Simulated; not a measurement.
Species: neutral manganese. Configuration: [Ar] 3d5 4s2.

All-electron calculation, non-relativistic Kohn-Sham, exchange-only B88, spin-polarised, spherical densities, point nucleus; open shells are filled with parallel spins first. Program: a radial shooting solver on a logarithmic mesh with Libxc functionals.

Energy parts (hartree):
total: -1149.96708
kinetic: 1149.96708
electron-nucleus: -2734.45122
Hartree: 485.49588
exchange: -50.97882

Orbitals (lengths in bohr, moments of r in powers of bohr; r(max) is where P^2 peaks):
| orbital | occ. | eigenvalue (hartree) | <1/r> | <r^2> | <r^4> | r(max) |
|---|---|---|---|---|---|---|
| 1s up | 1 | -234.2461 | 24.52 | 0.005083 | 0.00006596 | 0.04053 |
| 1s down | 1 | -234.2464 | 24.52 | 0.005082 | 0.00006596 | 0.04053 |
| 2s up | 1 | -26.89543 | 5.215 | 0.09439 | 0.01555 | 0.2353 |
| 2s down | 1 | -26.81170 | 5.226 | 0.09397 | 0.01540 | 0.2351 |
| 2p up | 3 | -23.04644 | 5.166 | 0.07594 | 0.01174 | 0.1895 |
| 2p down | 3 | -22.98367 | 5.176 | 0.07550 | 0.01159 | 0.1893 |
| 3s up | 1 | -3.11866 | 1.641 | 0.8537 | 1.186 | 0.7427 |
| 3s down | 1 | -2.90907 | 1.633 | 0.8608 | 1.212 | 0.7437 |
| 3p up | 3 | -2.02256 | 1.517 | 0.9707 | 1.663 | 0.7539 |
| 3p down | 3 | -1.81605 | 1.506 | 0.9866 | 1.741 | 0.7555 |
| 3d up | 5 | -0.28570 | 1.145 | 1.884 | 10.10 | 0.7556 |
| 3d down | 0 | -0.10263 | 1.054 | 2.868 | 33.58 | 0.7692 |
| 4s up | 1 | -0.18188 | 0.4313 | 10.73 | 201.1 | 2.459 |
| 4s down | 1 | -0.13411 | 0.3727 | 14.17 | 362.2 | 2.757 |

The highest occupied level is 4s down at -3.649 eV. The electron density at the nucleus is 1.057e+04 e/bohr^3. Spin moment in Bohr magnetons: 5. Summed over all electrons, <r^2> = 42.55 bohr^2, which gives a Langevin (diamagnetic) susceptibility term of -33.7 x 10^-6 cm^3/mol. Virial ratio -V/T = 2.00000. The spin density at the nucleus is 0.371 e/bohr^3 (1s -0.008, 2s -1.896, 3s 0.784, 4s 1.492), a Fermi contact field of 19.5 T. The density falls to 0.001 e/bohr^3 at r = 4.61 bohr.

The run behind this took 0.16 s of wall time on one thread (processor not recorded).
